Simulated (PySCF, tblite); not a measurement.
One entry of a table of gas-phase calculations, keyed by method. Lists by class give the value and the number of equivalent atoms.

```json
{
 "formula": "C6H5NO2S",
 "smiles": "CC1=C(C#N)S(=O)(=O)C=C1",
 "inchi": "InChI=1S/C6H5NO2S/c1-5-2-3-10(8,9)6(5)4-7/h2-3H,1H3",
 "charge": 0,
 "multiplicity": 1,
 "geometry_level": "GFN2-xTB",
 "atoms_angstrom": [
  ["C", -1.914, -0.81, -0.234],
  ["C", -0.507, -0.352, -0.082],
  ["C", -0.102, 0.912, 0.118],
  ["C", -0.845, 2.077, 0.235],
  ["N", -1.448, 3.05, 0.335],
  ["S", 1.712, 0.937, 0.236],
  ["O", 2.132, 1.29, 1.558],
  ["O", 2.286, 1.631, -0.876],
  ["C", 1.81, -0.849, -0.007],
  ["C", 0.583, -1.326, -0.151],
  ["H", -2.148, -1.542, 0.538],
  ["H", -2.043, -1.296, -1.201],
  ["H", -2.607, 0.023, -0.158],
  ["H", 2.745, -1.371, -0.022],
  ["H", 0.341, -2.366, -0.311]
 ],
 "electronic_structure_code": "PySCF",
 "results": {
  "GFN2-xTB geometry": {
   "point_group": "Cs",
   "rotational_constants_GHz": [1.589, 1.258, 0.816]
  },
  "PBE0/pcSseg-1 ground state and GIAO shieldings, non-relativistic": {
   "dipole_D": 7.54,
   "homo_eV": -8.05,
   "lumo_eV": -3.25,
   "shift_vs_computed_TMS_C_by_class_ppm": [
    [158.5, 1],
    [145.5, 1],
    [135.2, 1],
    [122.3, 1],
    [114.8, 1],
    [20.3, 1]
   ],
   "shift_vs_computed_TMS_H_by_class_ppm": [
    [6.71, 1],
    [6.64, 1],
    [2.35, 3]
   ],
   "shielding_other_nuclei_by_class_ppm": [
    ["N", -84.9, 1],
    ["O", 138.4, 2],
    ["S", 168.2, 1]
   ],
   "charges_hirshfeld_e_by_atom": [-0.1, 0.04, -0.03, 0.07, -0.19, 0.52, -0.3, -0.3, -0.04, -0.03, 0.06, 0.06, 0.06, 0.08, 0.07]
  },
  "GFN2-xTB harmonic vibrations, gas phase": {
   "strongest_ir_bands_cm-1_km_per_mol_modes": [
    [466.3, 42.0, 1],
    [512.5, 81.5, 1],
    [755.0, 94.5, 2],
    [1129.4, 348.5, 1],
    [1270.0, 483.4, 1],
    [2341.9, 194.7, 1]
   ],
   "zpe_kcal_per_mol": 61.7
  }
 }
}
```

With B = h/(8π²I), that is 505.379 GHz u Å² over I, the principal moments of inertia are 318.0, 401.6 and 619.4 u Å² (most abundant isotopes). In atomic units the dipole is 2.97 e·bohr (1 au = 2.5417 D). The zero-point energy, half the sum of the 39 harmonic wavenumbers, equals 21580 cm⁻¹ or 258 kJ/mol. The rotational constants make it an asymmetric top with κ = (2B − A − C)/(A − C) = 0.14, nearer the oblate limit (+1).

 NMR classes are plain means over equivalent atoms (diastereotopic ones count apart unless rotation or inversion swaps them), as if these changed places fast; in this geometry the members of some classes differ.

Wall time with 15 atoms in the input: PBE0/pcSseg-1 NMR shielding in PySCF, 76 s, on one thread of Arm Neoverse N1. The hosts were shared with other jobs.
